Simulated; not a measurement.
A set of 12 reactions (redistribution), with CCSD(T)/CBS values in kJ/mol:

| reaction | ΔE |
| --- | --- |
| `F[Si@@H](Cl)[Si@@H](F)Cl` + `BS[SiH](C)Cl` → `C[Si@@H](Cl)S[Si@@H](F)Cl` + `B[SiH](F)Cl` | 25.7 |
| `C[Se][GaH2]` + `[NH2][Ti]([OH])([F])[Cl]` → `C[Se][Ti]([OH])([F])[Cl]` + `[NH2][GaH2]` | 25.3 |
| `CB(S)O[SiH3]` + `O[Si]O[SiH3]` → `CB(O[SiH3])O[SiH3]` + `O[Si]S` | 9.9 |
| `C=C=N[SiH](F)F` + `BC[SiH2]S` → `F[SiH](F)S` + `BC[SiH2]N=C=C` | 7.8 |
| `CC[O][SbH][SiH3]` + `CB(C)F` → `[CH3][SbH][SiH3]` + `CCOB(C)F` | -124.0 |
| `[OH][InH][CH2][SiH3]` + `CB(N)S` → `[OH][InH][SH]` + `CB(N)C[SiH3]` | -44.8 |
| `[OH][GeH]([F])[GeH3]` + `C[SiH2][SiH](F)Cl` → `[F][GeH]([F])[GeH3]` + `C[SiH2][SiH](O)Cl` | 10.8 |
| `[F][AlH][SiH2]Cl` + `C=CN([SiH3])[SiH2]Cl` → `[SiH3]N([SiH2]Cl)[SiH2]Cl` + `C=[CH][AlH][F]` | -133.4 |
| `CB(S)O[SiH3]` + `[CH3][In]([F])[F]` → `CB(C)S` + `[F][In]([F])[O][SiH3]` | 92.4 |
| `N#[C][GeH]([F])[Cl]` + `NB(F)F` → `[NH2][GeH]([F])[Cl]` + `N#CB(F)F` | 65.6 |
| `C[CH](C)[MgH]` + `[NH2][Al]([OH])[CH]=O` → `C[CH](C)[Mg][NH2]` + `O=[CH][AlH][OH]` | 32.6 |
| `[OH][GeH]([F])[GeH3]` + `[OH][GaH][SH]` → `[OH][GeH]([F])[SH]` + `[OH][GaH][GeH3]` | 30.4 |

Calculated with an electronic-structure code (gas phase, PBE0-D4/def2-TZVP geometries, no zero-point term in ΔE). CBS: MP2 limit from def2 TZ/QZ plus the TZ coupled-cluster correction, frozen cores. This one scheme is used for every species. DFT in def2-TZVPP. B3LYP here is the variant with VWN-RPA as its local correlation; programs differ in this. Elements past krypton have def2 core potentials. For Ga, Ge, In, Mg, Sb, Se, Ti outer-core shells are correlated without core-valence functions, which leaves a few kJ/mol of doubt a bond. Scalar relativity is left out up to krypton. Each species was taken in one conformer, which may not be the lowest.

Question: Give the mean, mean absolute and largest difference (level minus CCSD(T)/CBS, kJ/mol) for: B3LYP-D4, ωB97X-V, ωB97M-V, PBE, r2SCAN, PBE0, B3LYP, HF/def2-TZVPP, MP2/def2-TZVPP, SCS-MP2/def2-TZVPP, CCSD(T)/def2-TZVPP, SCS-MP2/def2-QZVPP, HF/CBS(def2), CCSD/CBS(def2). (Best estimate.)

Answer: The calculation gave: 
```
             level  mean  mean absolute  largest
          B3LYP-D4   2.4            5.1     11.5
           ωB97X-V   2.0            3.6      9.8
           ωB97M-V   0.6            3.6      9.1
               PBE   4.5            7.2     35.2
            r2SCAN   1.7            3.9     11.6
              PBE0   3.7            6.1     24.8
             B3LYP   3.5            5.4     16.5
     HF/def2-TZVPP   1.1            7.9     27.6
    MP2/def2-TZVPP  -1.0            3.7    -10.4
SCS-MP2/def2-TZVPP  -0.5            2.4     -5.8
CCSD(T)/def2-TZVPP   0.7            2.0     -5.5
SCS-MP2/def2-QZVPP  -1.0            2.2     -7.4
      HF/CBS(def2)   0.9            7.6     26.1
    CCSD/CBS(def2)   0.6            1.7      9.5
```

The largest T1 diagnostic in the set is 0.024, for `[NH2][Ti]([OH])([F])[Cl]` (customary mark 0.02).

CCSD(T)/CBS is a level of theory with its own doubt, and the functionals carry their triple-zeta basis error, so these figures describe this set and don't rank the functionals.

Wall times of runs on species here (5 to 15 atoms): PBE0-D4/def2-TZVPP single point (46 runs), 0.45 to 13 s each on 2 to 4 threads, plus one NVIDIA H100 GPU for 7 of the runs; wB97X-V/def2-TZVPP single point (46 runs), 1 to 19 s each on 2 to 4 threads, plus one NVIDIA H100 GPU for 7 of the runs; wB97M-V/def2-TZVPP single point (46 runs), 1.4 to 28 s each on 2 to 4 threads, plus one NVIDIA H100 GPU for 7 of the runs; MP2/def2-QZVPP single point (42 runs), 3.9 to 58 s each on 2 to 4 threads, plus one NVIDIA H100 GPU for 8 of the runs; PBE0-D4/def2-TZVP relaxation (46 runs), 2.3 s to 1.7 min each on 2 to 4 threads, plus one NVIDIA H100 GPU for 8 of the runs; PBE0-D4/def2-TZVP vibrational analysis (36 runs), 11 s to 5.2 min each on 2 to 4 threads, plus one NVIDIA H100 GPU for one of the runs. They ran on various AMD EPYC, Arm Neoverse and Intel Xeon processors (where recorded). Some hosts and some GPUs were shared, and the program was a development build.
